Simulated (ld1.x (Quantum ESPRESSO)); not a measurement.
**Fm (Z = 100): variants of one TM potential**

Base potential:

- Element: fermium
- Generator: ld1.x (Quantum ESPRESSO) 7.5
- Type: norm-conserving Troullier–Martins (Kleinman–Bylander form)
- Functional: LDA (PZ)
- Relativity: scalar-relativistic
- Frozen core: [Rn]
- Valence charge: 14
- Reference configuration: 5f12 6d0.5 7s1.5 7p0
- Partial waves: 7s (bound): rc 3.00 bohr; 7p (bound, empty): rc 3.10 bohr; 5f (bound): rc 1.35 bohr; 6d (bound): rc 4.00 bohr
- Local potential: the d channel
- Core correction: Bessel-smoothed model core inside 0.85 bohr

Cutoffs, loose and tight: the cutoffs (Ry, on a coarse ladder) from which the occupation-weighted sum of valence levels, in a spherical-Bessel basis at the reference potential, stays within 10 and 1 mRy of its value at 400 Ry. They do not see the model core or the augmentation charge, which bear on the density cutoff. Test errors are all-electron minus pseudo excitation energies from the reference, over the configurations 5f12 6d0 7s2 7p0; 5f12 6d0 7s1 7p0; 5f12 6d0 7s0 7p0; 5f11 6d1 7s1 7p0; 5f12 6d0 7s1 7p1; 5f12 6d0 7s0 7p1; 5f11 6d0 7s2 7p0 (two spin-polarised tests are not counted in the largest error). A dash means not determined; rows that change the core or the reference have their own tests. The largest error is taken over the tests solved by every variant that gives reliable tests at all: 5f12 6d0 7s0 7p0; 5f12 6d0 7s0 7p1; 5f12 6d0 7s2 7p0.

A true bound ghost makes a file unfit for plane-wave use even where its test errors are small: the radial tests pick states by their node count and pass the ghost by. Where a test does run into it, the solver fails or the error is huge.

On the changes marked as counting shells twice: ld1.x takes every shell without a wave as core, so the model core holds the marked electrons as well and exchange and correlation see them twice. This cancels in the reference configuration, but the file is broken for other ones, and its errors say nothing about a proper core correction.

```tsv
change	outcome	cutoff, loose	cutoff, tight	bound ghosts	largest test error (meV)
base	generated	160 Ry	260 Ry	s	+117
wave 7p (bound): rc 3.10 bohr becomes 7p (bound): rc 2.38 bohr	generated	160 Ry	230 Ry	p, s	-96
core correction Bessel-smoothed model core inside 1.56 bohr	generated	160 Ry	260 Ry	s	+117
wave 7s (bound): rc 3.00 bohr becomes 7s (bound): rc 2.62 bohr	generated	160 Ry	260 Ry	s	+119
wave 5f (bound): rc 1.35 bohr becomes 5f (bound): rc 1.12 bohr	generated	200 Ry	260 Ry	s	+117
functional BLYP	generated	160 Ry	230 Ry	s	+114
core [Xe] 4f14 5d10, valence charge 22; reference 5f12 6s2 6p6 6d0 7s1.5 7p0; waves now 6p (bound): rc 2.10 bohr; 6d (bound): rc 3.05 bohr; 5f (bound): rc 1.30 bohr; 6s (bound): rc 1.55 bohr; local potential the s channel; core correction Bessel-smoothed model core, default radius (core density twice the valence density) (7s counted twice)	generated, misses its reference levels by 0.22 eV	160 Ry	260 Ry	none	-1263
all radii but the core radius scaled by about 1.29 (s 3.86, p 3.98, d 5.14, f 1.74 bohr)	generated	120 Ry	200 Ry	none	-68
wave 7s (bound): rc 3.00 bohr becomes 7s (bound): rc 3.80 bohr	generated	160 Ry	260 Ry	s	-118
wave 5f (bound): rc 1.35 bohr becomes 5f (bound): rc 1.50 bohr	generated	140 Ry	230 Ry	s	+117
fully relativistic	generated, misses its reference levels by 0.25 eV	160 Ry	230 Ry	s	+222
```

Problem. What comes out with this change to the base: local potential the s channel?

Solution. outcome: generated; cutoff, loose: 160 Ry; cutoff, tight: 260 Ry; bound ghosts: p; largest test error (meV): -98.

Problem. What comes out with this change to the base: wave 6d (bound): rc 4.00 bohr becomes 6d (bound): rc 3.56 bohr?

Solution. outcome: generated; cutoff, loose: 160 Ry; cutoff, tight: 230 Ry; bound ghosts: s; largest test error (meV): +230.

Time and hardware: 13 timed runs behind this took 2.5 to 4.7 s of wall time each (median 2.9 s), on one thread (processor not recorded).
